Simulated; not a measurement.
Species: Md83+. Configuration: [He] 2s2 2p4 3s2 3p6 4s2 (not the ground configuration). Calculated with a radial shooting solver on a logarithmic mesh with Libxc functionals: Dirac Kohn-Sham, LDA (Slater exchange, Perdew-Zunger correlation), spin-unpolarised, spherical densities, finite nucleus; open shells are shared between the two j in proportion to 2j + 1; Fermi nuclear charge, rms radius 5.89 fm (estimated from 0.836 A^(1/3) + 0.57 fm).

Radial electron density D(r) = 4 pi r^2 rho(r):

r (bohr),D(r) (e/bohr)
0.001406,56.99
0.001773,72.57
0.002236,90.51
0.002797,109.4
0.003528,129.0
0.004449,146.4
0.00561,158.5
0.007075,162.3
0.008923,156.4
0.01125,142.9
0.01408,128.9
0.01775,122.4
0.02239,129.5
0.02824,144.1
0.03561,147.4
0.04491,124.2
0.05664,85.73
0.07085,66.53
0.08936,77.52
0.1127,85.62
0.1421,63.14
0.1792,34.01
0.226,19.18
0.285,9.187
0.3566,2.329
0.4497,0.2125
0.5672,0.005756

D(r) has 3 maxima, at r = 0.00691, 0.0331, 0.107 bohr, and minima at 0.0178, 0.0720 bohr, inside which lie 2.27, 8.35 electrons.

Run time: the calculation behind this needed 0.09 s of wall time on one thread (processor not recorded).
